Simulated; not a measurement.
Calculated with an electronic-structure code (gas phase, PBE0-D4/def2-TZVP geometries, no zero-point term in ΔE). CBS: MP2 limit from def2 TZ/QZ plus the TZ coupled-cluster correction, frozen cores. One conformer a species, not always the lowest.

Reaction (formal exchange of groups at a B–B bond): `CB(C)BN` + disilane → `NB[SiH2][SiH3]` + `CBC`

```tsv
species	CCSD/CBS(def2) energy (Eh)
`CB(C)BN`	-185.82281
`[SiH3][SiH3]`	-581.73421
`NB[SiH2][SiH3]`	-662.46788
`CBC`	-105.09543
```

Work out ΔE.

ΔE = (-662.46788) + (-105.09543) − (-185.82281) − (-581.73421) = -0.00629 Eh = -16.5 kJ/mol. CCSD(T)/CBS gives -17.8 kJ/mol.

Largest T1 diagnostic among the species: 0.014.

In def2-TZVPP, CCSD(T) changes the Hartree–Fock value by −3.5 kJ/mol (the triples alone add −1.2 kJ/mol) and MP2 changes it by −4.2 kJ/mol.

Wall-clock times of runs on species here: PBE0-D4/def2-TZVP vibrational analysis (2 runs), 20 to 88 s each. They ran on 2 threads (processor not recorded). Development build of the program.
